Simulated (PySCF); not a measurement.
In(OH)3(OH2) (H5InO4), SMILES O.[OH][In]([OH])[OH] (of its parts, which are bonded in the computed structure), neutral, multiplicity 1. Atoms are numbered in the order given.

```xyz
10

In     0.2001    -0.1035    -0.0857
O      0.9845     1.6617    -0.6982
H      1.9441     1.6655    -0.5152
O      1.2649    -1.5525     0.8332
H      0.6898    -2.3391     0.9113
O     -1.6718    -0.4747    -0.9268
H     -1.7242    -0.1002    -1.8270
O     -1.4888     0.8109     1.2884
H     -2.0165     0.5001     0.4793
H     -1.4081     1.7797     1.1791
```

Coordinates come from a PBE-D3(BJ)/def2-SVP optimisation. The structure was generated by enumeration; whether it is a known compound was not checked. The def2 effective core potentials stand for the cores of In; spin–orbit coupling is left out. One conformer was computed; it need not be the lowest.

These are PBE/def2-TZVP (PySCF) values and carry that method's errors.

ESP charges are fitted to the potential on shells at 1.4 to 2.0 van der Waals radii. Atomic charges (e):

```tsv
atom	ESP fit	Löwdin
In1	0.99	0.24
O2	-0.79	-0.32
H3	0.41	0.17
O4	-0.73	-0.30
H5	0.39	0.17
O6	-0.78	-0.35
H7	0.38	0.16
O8	-0.61	-0.15
H9	0.35	0.19
H10	0.38	0.19
```
